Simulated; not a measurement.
Isolated molecules relaxed with PBE0-D4/def2-TZVP; ΔE leaves out vibrations. CCSD(T)/CBS adds triple-zeta CCSD(T) − MP2 to the extrapolated MP2 energy (def2 sets, frozen cores). Functionals use def2-TZVPP. Each species was taken in one conformer, which may not be the lowest.

Consider the formal exchange of groups at a B–N bond: `NB[SiH2]N` + `FC1C=N1` → `B[SiH2]N` + `NC1=NC1F`.

Question: Is it downhill or uphill in electronic energy at CCSD(T)/CBS, and by how much? (Estimate.)

Answer: Computed: Uphill: ΔE = +149.1 kJ/mol.

Question: What do these levels give: LDA (SPW92), revPBE-D4, BLYP-D4, B97M-V, PBE, CCSD(T)/def2-TZVPP? (An estimate is asked.)

Answer: Computed: LDA (SPW92) 133.5, revPBE-D4 132.3, BLYP-D4 137.5, B97M-V 135.1, PBE 134.8, CCSD(T)/def2-TZVPP 148.2 kJ/mol.

Question: What do rigid-rotor, harmonic-oscillator terms from PBE0-D4/def2-TZVP frequencies (298.15 K, 1 bar) make of the CCSD(T)/CBS value? (Best estimate.)

Answer: Computed: ΔZPE = -8.4 kJ/mol, ΔH = +141.5 kJ/mol, ΔS = -5 J/(mol·K), ΔG = +142.9 kJ/mol.

Largest T1 diagnostic among the species: 0.013.

Leaving LDA and LC-ωPBE aside and taking each functional with its dispersion term where it has one, the values, not all of them listed here, spread over 11.0 kJ/mol, from revPBE-D4 to ωB97M-V. In def2-TZVPP, CCSD(T) changes the Hartree–Fock value by +20.4 kJ/mol (the triples alone add +2.4 kJ/mol) and MP2 changes it by +18.8 kJ/mol.

Wall-clock times of runs on species here (6 to 11 atoms): BLYP-D4/def2-TZVPP single point (4 runs), 1.2 to 2.5 s each; PBE-D4/def2-TZVPP single point (4 runs), 1.4 to 2.9 s each; wB97M-V/def2-TZVPP single point (4 runs), 6 to 13 s each; PBE0-D4/def2-TZVP vibrational analysis (4 runs), 44 s to 2.1 min each. They ran on 2 threads of Arm Neoverse V1 or Arm Neoverse V2. The hosts were shared, so the times are rough. The program was a development build.
